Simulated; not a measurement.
**Molecular dynamics of Th$_{18}$B**

The input (input.yaml):

```yaml
crystal:
  lattice:
    - [15.24, 0.0, 0.0]
    - [0.0, 7.184205, 0.0]
    - [0.0, 0.0, 14.592102]
  atoms:
    - { symbol: Th, position: [0.0, 0.0, 0.0685302] }
    - { symbol: Th, position: [0.3333333, 0.0, 0.0685302] }
    - { symbol: Th, position: [0.6666667, 0.0, 0.0685302] }
    - { symbol: Th, position: [0.0, 0.5, 0.0685302] }
    - { symbol: Th, position: [0.3333333, 0.5, 0.0685302] }
    - { symbol: Th, position: [0.6666667, 0.5, 0.0685302] }
    - { symbol: Th, position: [0.15913391, 0.24920115, 0.18956689] }
    - { symbol: Th, position: [0.5077349, 0.24992871, 0.18967403] }
    - { symbol: Th, position: [0.83329787, 0.24934136, 0.14342524] }
    - { symbol: Th, position: [0.16769919, 0.74989358, 0.18426008] }
    - { symbol: Th, position: [0.49895431, 0.74936784, 0.18474833] }
    - { symbol: Th, position: [0.83336557, 0.74947187, 0.16584074] }
    - { symbol: Th, position: [-0.03404178, 0.01375288, 0.30591857] }
    - { symbol: Th, position: [0.33343504, 0.00160317, 0.30061962] }
    - { symbol: Th, position: [0.70113436, 0.0145073, 0.30608912] }
    - { symbol: Th, position: [-0.03386655, 0.4830978, 0.30560018] }
    - { symbol: Th, position: [0.3329319, 0.49744665, 0.30072937] }
    - { symbol: Th, position: [0.70111638, 0.48338506, 0.30592926] }
    - { symbol: B, position: [0.83369888, 0.24877203, 0.31813465] }
basis:
  ecutwfc: 150.0
kpoints:
  mp_grid: { grid: [1, 3, 1] }
hamiltonian:
  xc: pbe
scf:
  occupations: { method: fermi_dirac, width: 0.05 }
  lower_state_search: "off"
  max_iter: 71
md:
  timestep: 1.5
  n_steps: 200
  ensemble: nvt_nose_hoover
  temperature: 1200.0
  initial_velocities: maxwell_boltzmann
  seed: 257243
  nose_hoover: { tau: 200.0, chain_length: 5 }
  constraints: [{ sites: [0, 1, 2, 3, 4, 5] }]
```

Launched with:

```bash
$ dft run input.yaml --threads 4 --pin off --max-ram 10240MiB --backend cpu --events-out ev --progress --plain --runs-dir out
```

It starts from a partly relaxed structure (largest force component 0.07 eV/Å).

Output, in part (step lines):

```
md step     0: t =     0.00 fs  T =  1200.0 K  F+E_penalty+E_count = -238249.32911042 eV  E_kin = 2.016456 eV  conserved = -238247.31265443 eV  (11 SCF iters)
md step     1: t =     1.50 fs  T =  1202.7 K  F+E_penalty+E_count = -238249.33366631 eV  E_kin = 2.020986 eV  conserved = -238247.31268005 eV  (8 SCF iters)
md step     2: t =     3.00 fs  T =  1203.8 K  F+E_penalty+E_count = -238249.33551796 eV  E_kin = 2.022821 eV  conserved = -238247.31269636 eV  (8 SCF iters)
md step     3: t =     4.50 fs  T =  1203.1 K  F+E_penalty+E_count = -238249.33441048 eV  E_kin = 2.021707 eV  conserved = -238247.31270173 eV  (8 SCF iters)
md step     4: t =     6.00 fs  T =  1200.7 K  F+E_penalty+E_count = -238249.33025637 eV  E_kin = 2.017557 eV  conserved = -238247.31269560 eV  (8 SCF iters)
md step     5: t =     7.50 fs  T =  1196.4 K  F+E_penalty+E_count = -238249.32314248 eV  E_kin = 2.010458 eV  conserved = -238247.31267894 eV  (5 SCF iters)
md step     6: t =     9.00 fs  T =  1190.6 K  F+E_penalty+E_count = -238249.31331738 eV  E_kin = 2.000657 eV  conserved = -238247.31265370 eV  (4 SCF iters)
md step     7: t =    10.50 fs  T =  1183.4 K  F+E_penalty+E_count = -238249.30116089 eV  E_kin = 1.988532 eV  conserved = -238247.31262254 eV  (4 SCF iters)
[... lines left out ...]
md step   199: t =   298.50 fs  T =  1113.8 K  F+E_penalty+E_count = -238248.29037095 eV  E_kin = 1.871643 eV  conserved = -238247.31235135 eV  (3 SCF iters)
md step   200: t =   300.00 fs  T =  1104.5 K  F+E_penalty+E_count = -238248.27037330 eV  E_kin = 1.855945 eV  conserved = -238247.31234310 eV  (7 SCF iters)
```

The steps, from the saved trajectory:

```json
{"time (fs)": "0", "T (K)": "1200", "potential energy less start (eV)": "0.000", "conserved less start (meV/atom)": "0.00"}
{"time (fs)": "9", "T (K)": "1191", "potential energy less start (eV)": "0.016", "conserved less start (meV/atom)": "0.00"}
{"time (fs)": "18", "T (K)": "1136", "potential energy less start (eV)": "0.107", "conserved less start (meV/atom)": "0.01"}
{"time (fs)": "27", "T (K)": "1074", "potential energy less start (eV)": "0.212", "conserved less start (meV/atom)": "0.00"}
{"time (fs)": "36", "T (K)": "991", "potential energy less start (eV)": "0.354", "conserved less start (meV/atom)": "0.01"}
{"time (fs)": "45", "T (K)": "894", "potential energy less start (eV)": "0.518", "conserved less start (meV/atom)": "0.02"}
{"time (fs)": "54", "T (K)": "833", "potential energy less start (eV)": "0.624", "conserved less start (meV/atom)": "0.01"}
{"time (fs)": "63", "T (K)": "782", "potential energy less start (eV)": "0.715", "conserved less start (meV/atom)": "0.00"}
{"time (fs)": "72", "T (K)": "693", "potential energy less start (eV)": "0.871", "conserved less start (meV/atom)": "0.01"}
{"time (fs)": "81", "T (K)": "619", "potential energy less start (eV)": "1.003", "conserved less start (meV/atom)": "0.02"}
{"time (fs)": "90", "T (K)": "588", "potential energy less start (eV)": "1.065", "conserved less start (meV/atom)": "0.01"}
{"time (fs)": "99", "T (K)": "557", "potential energy less start (eV)": "1.128", "conserved less start (meV/atom)": "0.01"}
{"time (fs)": "108", "T (K)": "533", "potential energy less start (eV)": "1.181", "conserved less start (meV/atom)": "0.01"}
{"time (fs)": "117", "T (K)": "540", "potential energy less start (eV)": "1.183", "conserved less start (meV/atom)": "0.01"}
{"time (fs)": "126", "T (K)": "545", "potential energy less start (eV)": "1.192", "conserved less start (meV/atom)": "0.01"}
{"time (fs)": "135", "T (K)": "540", "potential energy less start (eV)": "1.221", "conserved less start (meV/atom)": "0.01"}
{"time (fs)": "144", "T (K)": "564", "potential energy less start (eV)": "1.203", "conserved less start (meV/atom)": "0.02"}
{"time (fs)": "153", "T (K)": "621", "potential energy less start (eV)": "1.133", "conserved less start (meV/atom)": "0.01"}
{"time (fs)": "162", "T (K)": "675", "potential energy less start (eV)": "1.074", "conserved less start (meV/atom)": "0.01"}
{"time (fs)": "171", "T (K)": "713", "potential energy less start (eV)": "1.046", "conserved less start (meV/atom)": "0.01"}
{"time (fs)": "180", "T (K)": "763", "potential energy less start (eV)": "1.004", "conserved less start (meV/atom)": "0.01"}
{"time (fs)": "189", "T (K)": "834", "potential energy less start (eV)": "0.929", "conserved less start (meV/atom)": "0.01"}
{"time (fs)": "198", "T (K)": "907", "potential energy less start (eV)": "0.857", "conserved less start (meV/atom)": "0.01"}
{"time (fs)": "207", "T (K)": "962", "potential energy less start (eV)": "0.817", "conserved less start (meV/atom)": "0.01"}
{"time (fs)": "216", "T (K)": "1013", "potential energy less start (eV)": "0.787", "conserved less start (meV/atom)": "0.02"}
{"time (fs)": "225", "T (K)": "1081", "potential energy less start (eV)": "0.730", "conserved less start (meV/atom)": "0.01"}
{"time (fs)": "234", "T (K)": "1149", "potential energy less start (eV)": "0.673", "conserved less start (meV/atom)": "0.01"}
{"time (fs)": "243", "T (K)": "1186", "potential energy less start (eV)": "0.667", "conserved less start (meV/atom)": "0.01"}
{"time (fs)": "252", "T (K)": "1191", "potential energy less start (eV)": "0.711", "conserved less start (meV/atom)": "0.01"}
{"time (fs)": "261", "T (K)": "1200", "potential energy less start (eV)": "0.744", "conserved less start (meV/atom)": "0.02"}
{"time (fs)": "270", "T (K)": "1221", "potential energy less start (eV)": "0.751", "conserved less start (meV/atom)": "0.01"}
{"time (fs)": "279", "T (K)": "1221", "potential energy less start (eV)": "0.790", "conserved less start (meV/atom)": "0.01"}
{"time (fs)": "288", "T (K)": "1183", "potential energy less start (eV)": "0.890", "conserved less start (meV/atom)": "0.01"}
{"time (fs)": "297", "T (K)": "1124", "potential energy less start (eV)": "1.018", "conserved less start (meV/atom)": "0.02"}
```

All steps were run. The conserved energy stayed within 0.017 meV per atom of its start (net change 0.016 meV per atom), so the integration is sound. The mean temperature of the second half is 16 % below the set value. A run of 0.3 ps of so small a system gives no equilibrium averages. The plane-wave cutoff is below what these datasets need, so energies and pressures aren't converged. Limits of this set-up: coarse k mesh, thin slab, slab without dipole correction, odd electron count without spin.

Mean squared displacements from the first frame to the last: Th 0.19 Å², B 0.34 Å².

Last frame:

```xyz
19
Lattice="15.2400 0.0000 0.0000 0.0000 7.1842 0.0000 0.0000 0.0000 14.5921" Properties=species:S:1:pos:R:3
Th 0.000 0.000 1.000
Th 5.080 0.000 1.000
Th 10.160 0.000 1.000
Th 0.000 3.592 1.000
Th 5.080 3.592 1.000
Th 10.160 3.592 1.000
Th 2.955 1.986 3.300
Th 7.728 1.769 3.017
Th 12.766 1.805 2.542
Th 2.672 5.315 3.223
Th 7.706 5.332 3.139
Th 12.576 5.538 2.852
Th -0.408 0.388 4.628
Th 5.556 0.063 4.872
Th 10.584 0.292 4.881
Th -0.417 3.730 4.959
Th 5.581 3.651 4.975
Th 10.589 3.430 4.767
B 12.705 1.829 5.220
```

Time of the run: 3.3 min on 4 threads of Intel(R) Xeon(R) 6975P-C (Granite Rapids), with other jobs on the host, peak memory 0.89 GiB.
